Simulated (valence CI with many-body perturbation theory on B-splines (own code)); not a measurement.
# Pa X: calculated level list

Computed by relativistic CI+MBPT: four valence electrons over a frozen Dirac-Fock core [Xe] 4f14 5d10, radial functions for each j: 7 s, 7 p, 7 d, 7 f, 4 g, 2 h, with the one-electron correlation potential Σ1, the two-electron term Σ2, the three-electron term Σ3, Breit, model QED; selected CI, second order for the rest, scaled by the run's own slope (own B-spline code, finite nucleus).

No measured spectrum was set against this ion. As an estimate, levels hold to about 250 cm⁻¹ or 0.2 % of their energy and the worst to 1 %, as in measured heavy ions of charge 2 to 7; those with d or f electrons hold less well. Among the levels kept, up to 350 cm⁻¹ of a level comes from second order outside the variational space, and about a tenth of that is noise between levels of different J, which matters for small intervals. Excitations out of the core, of the other parity, are not computed and may begin above about 64.2 eV (a cautious bound); beyond it only levels of the ground parity were kept, without lifetimes.

Levels 46 to 90 of 168, with energies above the lowest level, (6s^2 6p1/2^2) J=0. "Leading %" is the weight of the configuration and term that name the level; weights of strongly mixed levels are sums over their largest components and can fall short. In the jj column 3d3/2^4 stands for four electrons in 3d with j = 3/2. Lifetimes count E1, E2, E3, M1 and M2 decay at the calculated energies, and are blank where another channel may lead or the interval is too uncertain; long ones can be off by a factor of two.

```tsv
No.	Configuration	Term	J	E (eV)	Leading %	Second component	Leading jj	Lifetime
46	5f 6s 6p2	5G°	3	48.152	45	17 % 5f 6s 6p2 5D°	5f5/2 6s 6p1/2 6p3/2 (92 %)	1.64 ns
47	5f2 6s2	1S	0	48.414	92	4 % 5f2 6s2 3P	5f7/2^2 6s^2 (74 %)	2.62 μs
48	5f 6s 6p2	5F°	2	48.455	34	23 % 5f 6s 6p2 5G°	5f5/2 6s 6p1/2 6p3/2 (93 %)	2.14 ns
49	5f 6s 6p2	5G°	4	48.463	62	18 % 5f 6s 6p2 5D°	5f5/2 6s 6p1/2 6p3/2 (65 %)	3.69 ns
50	5f 6s 6p2	5F°	1	48.827	74	11 % 5f 6s 6p2 5D°	5f5/2 6s 6p1/2 6p3/2 (97 %)	3.26 ns
51	5f 6s 6p2	5G°	5	49.222	62	26 % 5f 6s 6p2 5F°	5f7/2 6s 6p1/2 6p3/2 (88 %)	6.14 ns
52	5f 6s 6p2	3G°	4	49.736	43	26 % 5f 6s 6p2 5D°	5f5/2 6s 6p1/2 6p3/2 (52 %)	1.32 ns
53	5f 6s 6p2	5D°	3	49.792	36	22 % 5f 6s 6p2 3G°	5f7/2 6s 6p1/2 6p3/2 (81 %)	576 ps
54	5f 6s 6p2	3G°	5	50.203	44	30 % 5f 6s 6p2 5F°	5f5/2 6s 6p1/2 6p3/2 (51 %)	1.40 ns
55	5f 6s 6p2	3F°	3	50.402	36	29 % 5f 6s 6p2 5F°	5f5/2 6s 6p1/2 6p3/2 (71 %)	260 ps
56	5f 6s 6p2	3F°	2	50.425	23	18 % 5f 6s 6p2 5F°	5f5/2 6s 6p1/2 6p3/2 (79 %)	140 ps
57	5f 6s 6p2	5D°	1	50.730	40	20 % 5f 6s 6p2 3P°	5f5/2 6s 6p1/2 6p3/2 (79 %)	265 ps
58	5f 6s 6p2	5D°	0	50.806	48	36 % 5f 6s 6p2 3P°	5f5/2 6s 6p1/2 6p3/2 (80 %)	256 ps
59	5f 6s 6p2	3D°	2	50.855	31	21 % 5f 6s 6p2 5D°	5f7/2 6s 6p1/2 6p3/2 (74 %)	272 ps
60	5f 6s 6p2	3G°	4	51.012	39	23 % 5f 6s 6p2 5F°	5f7/2 6s 6p1/2 6p3/2 (50 %)	1.23 ns
61	5f 6s 6p2	5G°	6	51.034	53	44 % 5f 6s 6p2 3H°	5f7/2 6s 6p1/2 6p3/2 (92 %)	2.00 ns
62	5f 6s 6p2	3G°	3	51.530	44	27 % 5f 6s 6p2 3D°	5f5/2 6s 6p1/2 6p3/2 (45 %)	104 ps
63	5f 6s 6p2	3F°	4	51.827	53	20 % 5f 6s 6p2 1G°	5f7/2 6s 6p1/2 6p3/2 (68 %)	345 ps
64	5f 6s 6p2	3G°	5	52.331	57	16 % 5f 6s 6p2 1H°	5f7/2 6s 6p1/2 6p3/2 (62 %)	791 ps
65	5f 6s 6p2	3F°	2	52.432	42	14 % 5f 6s 6p2 3D°	5f7/2 6s 6p1/2 6p3/2 (42 %)	53.4 ps
66	5f 6s 6p2	3H°	4	52.545	41	18 % 5f 6s 6p2 1G°	5f5/2 6s 6p1/2 6p3/2 (76 %)	92.9 ps
67	6s2 6p 6d	3P°	2	52.564	25	19 % 6s 6p3 3P°	6s^2 6p3/2 6d5/2 (36 %)	109 ps
68	5f 6s 6p2	3D°	1	52.859	17	16 % 6s2 6p 6d 3P°	5f7/2 6s 6p1/2 6p3/2 (45 %)	77.9 ps
69	5f 6s 6p2	1F°	3	52.988	22	20 % 6s2 6p 6d 3F°	6s^2 6p3/2 6d3/2 (44 %)	35.6 ps
70	5f 6s 6p2	1F°	3	53.216	28	25 % 5f 6s 6p2 3G°	5f5/2 6s 6p1/2 6p3/2 (46 %)	45.0 ps
71	6s2 6p 6d	1D°	2	53.232	25	13 % 5f 6s 6p2 3F°	5f7/2 6s 6p1/2 6p3/2 (30 %)	46.8 ps
72	6s2 6p 6d	3F°	4	53.359	78	10 % 5f 6s 6p2 3G°	6s^2 6p3/2 6d5/2 (78 %)	257 ps
73	6s2 6p 6d	3D°	1	53.543	15	13 % 6s2 6p 6d 3P°	6s^2 6p3/2 6d3/2 (28 %)	37.7 ps
74	6s2 6p 7s	3P°	0	53.654	82	12 % 6s2 6p 6d 3P°	6s^2 6p1/2 7s (82 %)	78.4 ps
75	5f 6s 6p2	1G°	4	53.748	35	18 % 5f 6s 6p2 3F°	5f7/2 6s 6p1/2 6p3/2 (78 %)	105 ps
76	6s2 6p 6d	3P°	0	53.841	66	15 % 6s2 6p 7s 3P°	6s^2 6p3/2 6d3/2 (66 %)	11.6 ps
77	5f 6s 6p2	3D°	3	53.860	51	15 % 5f 6s 6p2 3F°	5f7/2 6s 6p1/2 6p3/2 (82 %)	58.4 ps
78	5f 6s 6p2	3F°	2	53.880	30	24 % 5f 6s 6p2 1D°	5f5/2 6s 6p1/2 6p3/2 (68 %)	27.4 ps
79	6s2 6p 7s	3P°	1	53.903	48	22 % 6s2 6p 7s 1P°	6s^2 6p1/2 7s (70 %)	12.2 ps
80	5f 6s 6p2	3F°	2	54.065	31	30 % 5f 6s 6p2 1D°	5f5/2 6s 6p1/2 6p3/2 (45 %)	40.1 ps
81	5f 6s 6p2	3G°	3	54.239	34	21 % 6s2 6p 6d 3D°	5f5/2 6s 6p1/2 6p3/2 (52 %)	31.2 ps
82	5f 6s 6p2	1H°	5	54.259	35	28 % 5f 6s 6p2 3G°	5f7/2 6s 6p1/2 6p3/2 (90 %)	79.3 ps
83	5f 6s 6p2	1P°	1	54.385	35	35 % 5f 6s 6p2 3D°	5f5/2 6s 6p1/2 6p3/2 (67 %)	56.7 ps
84	5f 6s 6p2	3G°	4	54.609	38	20 % 5f 6s 6p2 1G°	5f7/2 6s 6p1/2 6p3/2 (86 %)	36.4 ps
85	5f 6s 6p2	3D°	2	54.863	35	35 % 5f 6s 6p2 3P°	5f7/2 6s 6p1/2 6p3/2 (78 %)	44.1 ps
86	5f 6s 6p2	3F°	3	55.411	34	23 % 5f 6s 6p2 3D°	5f7/2 6s 6p1/2 6p3/2 (82 %)	29.3 ps
87	6s2 6p 6d	1P°	1	56.429	37	24 % 6s2 6p 6d 3P°	6s^2 6p3/2 6d5/2 (63 %)	39.4 ps
88	6s2 6p 6d	1F°	3	56.482	44	34 % 6s2 6p 6d 3D°	6s^2 6p3/2 6d5/2 (67 %)	17.6 ps
89	6s 6p3	3P°	2	57.342	26	16 % 6s 6p3 1D°	6s 6p3/2^3 (50 %)	23.1 ps
90	5f2 6s 6p	5I°	4	57.708	67	17 % 5f2 6s 6p 3H°	5f5/2^2 6s 6p1/2 (88 %)	2.80 ns
```

Where two levels of one J and parity lie close, their mixing, g and order are uncertain.

Cost: the calculation behind this took 5.3 min (wall time) on one thread of Intel Xeon at 2.3 GHz. The host was shared, so the time is rough.
